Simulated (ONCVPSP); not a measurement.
# Transferability test, ONCV potential for Cm

ONCVPSP 4.0.1 input, shortened (lines: element, Z, core and valence counts, functional; n l f; lmax; l rc ep ncon nbas qcut; lloc lpopt rc5 dvloc0; l nproj debl; icmod fcfact rcfact), LDA (Perdew-Zunger), scalar-relativistic:

```
  Cm 96.00   13    5        3      upf
    1    0    2.00
    2    0    2.00
    2    1    6.00
    3    0    2.00
    3    1    6.00
    3    2   10.00
    4    0    2.00
    4    1    6.00
    4    2   10.00
    4    3   14.00
    5    0    2.00
    5    1    6.00
    5    2   10.00
    5    3    7.00
    6    0    2.00
    6    1    6.00
    6    2    1.00
    7    0    1.50
    3
    0    2.55    0.00    4    8    4.80
    1    2.25    0.00    4    8    7.10
    2    2.45    0.00    5    9    4.60
    3    1.35    0.00    4    8   11.40
    4    5    1.30    0.00
    0    2    1.10
    1    3    0.80
    2    3    1.50
    3    2    2.40
    3    2.50    1.75
```

In the p channel the program set the typed energies aside and used -1.073, 0.250, 1.050 Ha.

Energies are relative to the spin-unpolarised reference configuration 5f7 6s2 6p6 6d1 7s1.5; without spin polarisation the order of configurations can differ from experiment.

| valence configuration | charge | ΔE all-electron (eV) | error AE − PS (meV) |
| --- | --- | --- | --- |
| 5f7 6s2 6p6 6d1 7s2 | 0 | -3.007 | +1.5 |
| 5f7 6s2 6p6 6d1 7s0 | +2 | 17.525 | -16 |
| 5f6 6s2 6p6 6d1 7s2 | +1 | 9.704 | +38 |

Question: What are ΔE and the potential's error for 5f7 6s2 6p6 6d1 7s1?

Answer: ΔE = 4.379 eV all-electron; the error (AE − PS) is -3.0 meV.

Note: ghosts flagged at negative energy: s at -73.3 eV; GHOST(+) flagged for p at 146.9 eV, d at 178.1 eV. A true bound ghost makes a file unfit for plane-wave use.

The ONCVPSP run behind this took 8.5 s of wall time on one thread (processor not recorded).
